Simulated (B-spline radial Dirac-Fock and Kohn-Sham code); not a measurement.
The computed values come from an atomic code on a B-spline grid: Dirac-Fock energy differences between relaxed states, corrected for Breit and QED terms. Correlation and solid-state effects are left out.

Q: An atom or ion in its tabulated ground configuration has these computed binding energies (the last is its least bound level). Which is it?

```
level  binding energy (eV)
2p1/2              30384.4
2p3/2              24599.9
3p1/2              10388.6
3d5/2               8077.9
   4s               5096.4
4p1/2               4898.2
   4d               4102.9
```

A: Fm⁶²⁺: Z = 100 with 38 electrons, [Kr] 4d2.

Q: An atom or ion in its tabulated ground configuration has these computed binding energies (the last is its least bound level). Which is it?

```
level  binding energy (eV)
    K             151082.5
   L2              30117.1
   M3               7512.9
   M4               6843.6
   M5               6554.7
   N3               3144.8
 N6,7               2326.6
```

A: No⁴⁵⁺: Z = 102 with 57 electrons, [Kr] 4d10 4f11. The hydrogen-like estimate √(E/Ry) = 105.4 for the K level lies 3.4 above Z (screening lowers it, relativity raises it); the outermost level, at 2326.6 eV, fixes the charge.

Q: An atom or ion in its tabulated ground configuration has these computed binding energies (the last is its least bound level). Which is it?

```
level  binding energy (eV)
   2s                751.8
2p1/2                637.3
2p3/2                628.9
   3s                129.3
3p1/2                94.67
3p3/2                93.61
   3d                46.77
```

A: Cr³⁺: Z = 24 with 21 electrons, [Ar] 3d3.

Q: An atom or ion in its tabulated ground configuration has these computed binding energies (the last is its least bound level). Which is it?

```
level  binding energy (eV)
   M2               1620.4
   M4               1164.4
   N1                375.9
   O1                52.67
   O3                26.58
 N6,7                 5.55
   P1                 4.74
```

A: Eu: Z = 63 with 63 electrons, [Xe] 4f7 6s2.
